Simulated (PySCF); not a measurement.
I$_{2}$Sn, charge -1, doublet, geometry from GFN2-xTB (such geometries of metal compounds can be far from the true shape) (a state made from the parent by changing its charge; the spin is typed, not shown lowest) (core potentials on I, Sn).

The PySCF input:
```python
from pyscf import gto, scf, dft

mol = gto.M(
    atom='''
Sn   -0.00062870   -0.00460457    1.21175688
I     1.13463361   -1.92671362   -0.57832450
I    -1.13404050    1.93105755   -0.56484237
''',
    basis='def2-svp',
    ecp={'I': 'def2-svp', 'Sn': 'def2-svp'},
    charge=-1,
    spin=1,
    verbose=4,
)

mf = dft.UKS(mol)
mf.xc = 'pbe0'
mf.kernel()
```

### Question
Give the number of basis functions at the level PBE0/def2-SVP (PySCF).

### Answer
78

### Question
What is the computed total energy (PBE0/def2-SVP)?

### Answer
-809.9130 Eh

### Question
Give the Mulliken (on the basis functions themselves) charges in atom order at the level PBE0/def2-SVP.

### Answer
Sn1 0.01, I2 -0.51, I3 -0.51

### Question
Estimate the HOMO energy that PBE0/def2-SVP returns for this input.

### Answer
-0.22 eV

### Question
What <S^2> does PBE0/def2-SVP give?

### Answer
0.754

These values belong to the state on which the SCF converged, which isn't shown to be the lowest.
